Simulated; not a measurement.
**A barrier at the coupled-cluster level**

Start structure (GeH₇OF, closed shell), relaxed at PBE0-D4/def2-TZVP:

```
10
angstrom
Ge -0.1817 -1.3748 -1.1175
H 0.9683 -0.4884 -0.5935
H 0.4544 -2.4272 -2.0408
H -0.8669 -2.0652 0.0622
H -1.1593 -0.5093 -1.9135
H -0.7656 1.1314 1.1569
F -1.6105 0.8198 0.8669
H 1.3264 0.9371 0.9412
O 0.7957 1.5469 1.4650
H 1.0390 2.4295 1.1731
```

The step: GeH₄ + H₂O + HF → GeH₃F ([F][GeH3]) + H₂O + H₂; bonds formed: Ge1–F7, H2–H8, H6–O9; bonds broken: Ge1–H2, H6–F7, H8–O9. Computed with an electronic-structure code (basis: def2-TZVPP and def2-QZVPP); correlated methods freeze the cores. Filled d shells of the heavier atoms are correlated. The def2 sets are not built for correlating such inner shells, so the correlated values are less sure here. Extrapolation: Hartree–Fock as exp(−7.88 √X), correlation as X^−2.97. Energies below are by CCSD(T) at an estimated basis limit (MP2 extrapolated from triple and quadruple zeta, plus CCSD(T) − MP2 in triple zeta).

Task: What are the electronic barrier and the energy of the step, from the start structure to the end structure? (To be estimated.)

Result: Computed: Barrier 45.93 kcal/mol; step energy -1.69 kcal/mol (downhill); reverse barrier, their difference, 47.61 kcal/mol. Barrier and step energy count from the start structure, the reverse barrier from the end structure.

The saddle point: One imaginary mode of 787i cm⁻¹.
| pair | start (Å) | saddle (Å) | end (Å) |
| --- | --- | --- | --- |
| Ge1–F7 | 3.29 | 1.98 | 1.76 |
| H2–H8 | 2.12 | 0.95 | 0.75 |
| H6–O9 | 1.64 | 1.03 | 0.96 |
| Ge1–H2 | 1.54 | 1.78 | 4.40 |
| H6–F7 | 0.95 | 1.41 | 1.96 |
| H8–O9 | 0.96 | 1.30 | 2.54 |

Zero-point energy (harmonic, PBE0-D4): ZPE is 41.62 kcal/mol at the start and 40.34 kcal/mol at the saddle, so the barrier goes from 45.93 to 44.64 kcal/mol.

The T1 diagnostic stays at or below 0.013. The end structure is not quite a true minimum (one mode of 47i cm⁻¹).

Labels in which every atom is bracketed show which atoms are joined, not bond orders.

For scale, one of the runs: CCSD(T)/def2-TZVPP, 208 basis functions, launched by `dft run in.yaml --threads 4 --pin off --events-out ev --progress --plain --max-ram 9574MiB`. The run took 72 s on 4 CPU threads of an Arm Neoverse V2 (shared host), with 3 GiB of host memory at its peak.
